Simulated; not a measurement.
Rb10+, 27 electrons, occupied as [Ar] 3d9.

Calculated with a radial shooting solver on a logarithmic mesh with Libxc functionals: Dirac Kohn-Sham, PBE, spin-unpolarised, spherical densities, point nucleus; open shells are shared between the two j in proportion to 2j + 1; speed of light set to 1370.36 atomic units (10 times the physical value, a model run).

Energy parts (eV):
part                       energy
total                  -79072.414
kinetic                 79058.877
electron-nucleus      -183280.750
Hartree                 27683.093
exchange-correlation    -2533.635

Orbitals (lengths in bohr, moments of r in powers of bohr; <r^-3> diverges for s and p1/2; r(max) is where P^2 peaks):
| orbital | occ. | eigenvalue (eV) | <r^-3> | r(max) | <r> | small-component weight |
|---|---|---|---|---|---|---|
| 1s1/2 | 2 | -14953.56 | - | 0.02727 | 0.04128 | 1.77e-04 |
| 2s1/2 | 2 | -2147.328 | - | 0.1535 | 0.1821 | 3.52e-05 |
| 2p1/2 | 2 | -1969.071 | - | 0.1213 | 0.1567 | 3.52e-05 |
| 2p3/2 | 4 | -1968.487 | 1523 | 0.1213 | 0.1568 | 3.52e-05 |
| 3s1/2 | 2 | -479.7807 | - | 0.4574 | 0.5129 | 9.02e-06 |
| 3p1/2 | 2 | -415.1462 | - | 0.4462 | 0.5113 | 8.55e-06 |
| 3p3/2 | 4 | -415.0551 | 238.9 | 0.4463 | 0.5114 | 8.55e-06 |
| 3d3/2 | 3.6 | -298.9450 | 33.44 | 0.3847 | 0.4965 | 7.53e-06 |
| 3d5/2 | 5.4 | -298.9280 | 33.43 | 0.3847 | 0.4966 | 7.53e-06 |

The highest occupied level is 3d5/2 at -298.93 eV. The density falls to 0.001 e/bohr^3 at r = 1.63 bohr.

Time and hardware: the calculation behind this took 0.08 s on one thread (processor not recorded).
